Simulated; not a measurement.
Steps of a relaxation of C4H6Te (`C=C[Te]C=C`) with RKS PBE0-D4/def2-TZVP.

```sh
$ dft run in.yaml --threads 4 --pin off --events-out ev --progress --plain --max-ram 10444MiB
```

```yaml
crystal:
  periodic: [false, false, false]
  atoms:
    - {symbol: C, position_ang: [1.015588, 2.683239, -0.062239]}
    - {symbol: C, position_ang: [0.449782, 1.472014, -0.207738]}
    - {symbol: Te, position_ang: [0.762558, -0.194143, 1.064425]}
    - {symbol: C, position_ang: [-0.564930, -1.453743, -0.005418]}
    - {symbol: C, position_ang: [-0.859407, -2.726843, 0.311684]}
    - {symbol: H, position_ang: [1.710518, 2.929218, 0.757211]}
    - {symbol: H, position_ang: [0.793568, 3.488975, -0.781322]}
    - {symbol: H, position_ang: [-0.242280, 1.255304, -1.040804]}
    - {symbol: H, position_ang: [-1.011727, -0.960365, -0.886697]}
    - {symbol: H, position_ang: [-1.560530, -3.305574, -0.311982]}
    - {symbol: H, position_ang: [-0.427740, -3.244982, 1.183379]}
basis:
  gaussian: {orbitals: def2-TZVP}
hamiltonian: {xc: pbe0, dispersion: d4}
relax: {f_tol: 0.005, max_steps: 150}
```

Positions (Å) and forces (eV/Å) along the path, 6 of 6 steps:

```xyz
11
step=1 energy=-11534.0608 eV
C     1.016    2.683   -0.062   -0.262   -0.515   -0.091
C     0.450    1.472   -0.208    0.198    0.501   -0.002
Te    0.763   -0.194    1.064   -0.383    0.094   -0.542
C    -0.565   -1.454   -0.005   -0.149   -0.503    0.071
C    -0.859   -2.727    0.312    0.112    0.552   -0.169
H     1.711    2.929    0.757   -0.387   -0.164   -0.439
H     0.794    3.489   -0.781    0.117   -0.438    0.386
H    -0.242    1.255   -1.041    0.383    0.161    0.446
H    -1.012   -0.960   -0.887    0.220   -0.308    0.475
H    -1.561   -3.306   -0.312    0.376    0.314    0.337
H    -0.428   -3.245    1.183   -0.226    0.306   -0.470
11
step=2 energy=-11534.1315 eV
C     0.998    2.630   -0.057   -0.060    0.034   -0.094
C     0.437    1.436   -0.211    0.034    0.243   -0.059
Te    0.750   -0.191    1.042    0.040   -0.010    0.046
C    -0.552   -1.419   -0.014   -0.121   -0.216   -0.029
C    -0.838   -2.675    0.308   -0.090    0.008   -0.079
H     1.681    2.864    0.759   -0.094   -0.038   -0.119
H     0.784    3.433   -0.762    0.047   -0.105    0.118
H    -0.247    1.235   -1.037    0.113    0.040    0.119
H    -1.003   -0.941   -0.885    0.068   -0.087    0.127
H    -1.535   -3.253   -0.298    0.115    0.063    0.101
H    -0.410   -3.177    1.175   -0.052    0.068   -0.130
11
step=3 energy=-11534.1347 eV
C     1.006    2.654   -0.058    0.019   -0.014    0.005
C     0.444    1.463   -0.207   -0.059   -0.063   -0.073
Te    0.736   -0.187    1.030    0.099   -0.024    0.151
C    -0.565   -1.442   -0.005   -0.022    0.084   -0.075
C    -0.854   -2.695    0.315    0.079   -0.028   -0.039
H     1.692    2.885    0.749    0.002    0.010    0.024
H     0.795    3.452   -0.762   -0.001    0.009   -0.005
H    -0.233    1.263   -1.033   -0.027    0.026   -0.023
H    -1.007   -0.972   -0.878   -0.039   -0.007   -0.019
H    -1.532   -3.277   -0.300   -0.025    0.005    0.016
H    -0.416   -3.201    1.168   -0.025    0.003    0.038
11
step=4 energy=-11534.1368 eV
C     1.001    2.644   -0.061    0.004   -0.006    0.007
C     0.440    1.452   -0.208    0.059   -0.016    0.090
Te    0.750   -0.191    1.043   -0.044    0.013   -0.047
C    -0.559   -1.432   -0.009    0.057   -0.014    0.092
C    -0.845   -2.687    0.307    0.009    0.006    0.005
H     1.677    2.879    0.755    0.012    0.000   -0.014
H     0.798    3.439   -0.770   -0.018    0.014    0.008
H    -0.238    1.250   -1.029   -0.035   -0.020   -0.070
H    -1.008   -0.956   -0.873   -0.032    0.033   -0.064
H    -1.536   -3.264   -0.299   -0.007   -0.007   -0.004
H    -0.414   -3.191    1.165   -0.004   -0.004   -0.003
11
step=5 energy=-11534.1373 eV
C     1.000    2.644   -0.059    0.002   -0.001   -0.008
C     0.445    1.450   -0.211    0.006   -0.002    0.027
Te    0.750   -0.191    1.039    0.000   -0.001   -0.009
C    -0.557   -1.433   -0.009    0.024   -0.004    0.014
C    -0.846   -2.687    0.308   -0.015    0.010    0.009
H     1.685    2.877    0.749   -0.011    0.006    0.001
H     0.781    3.445   -0.758    0.013   -0.007   -0.001
H    -0.234    1.248   -1.034   -0.015    0.004   -0.010
H    -1.002   -0.958   -0.879   -0.008    0.002   -0.015
H    -1.537   -3.263   -0.298    0.002   -0.002    0.001
H    -0.422   -3.188    1.172    0.004   -0.004   -0.009
11
step=6 energy=-11534.1374 eV
C     1.000    2.644   -0.059    0.000    0.002   -0.001
C     0.444    1.451   -0.209    0.000    0.000    0.001
Te    0.754   -0.193    1.038    0.000    0.000   -0.001
C    -0.555   -1.434   -0.010    0.000    0.000    0.001
C    -0.847   -2.686    0.309   -0.002   -0.002   -0.001
H     1.682    2.880    0.751   -0.001   -0.001    0.001
H     0.784    3.443   -0.761    0.001   -0.001    0.000
H    -0.236    1.249   -1.032    0.000   -0.001    0.000
H    -1.000   -0.960   -0.880    0.000    0.001    0.000
H    -1.538   -3.262   -0.298    0.000    0.001    0.000
H    -0.422   -3.190    1.171    0.000    0.001    0.000
```

It took 27 s on 4 threads of an Arm Neoverse V1 on a shared host, with 0.55 GiB of host memory at the peak.
